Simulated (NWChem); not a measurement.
```json
[
 {"": "A", "SMILES": "[CH3][Sn][NH2]", "formula": "CH5NSn, singlet", "geometry optimised at": "PBE0/def2-SVP"},
 {"": "B", "SMILES": "[CH3][SnH]([Cl])[Cl]", "formula": "CH4Cl2Sn", "geometry optimised at": "PBE0/def2-SVP"},
 {"": "C", "SMILES": "[F][In]([SiH3])[F]", "formula": "InSiH3F2", "geometry optimised at": "PBE0/def2-SVP"},
 {"": "D", "SMILES": "[Cl][SnH2][NH2]", "formula": "SnNH4Cl", "geometry optimised at": "PBE0/def2-SVP"}
]
```

### Question
Rank by dipole moment, lowest first, as NWChem gives it at PBE0/STO-3G, non-relativistic. Flexible species stand in one conformer each, which need not be the lowest.

### Answer
C (1.08 D), A (1.40 D), D (2.42 D), B (3.92 D)
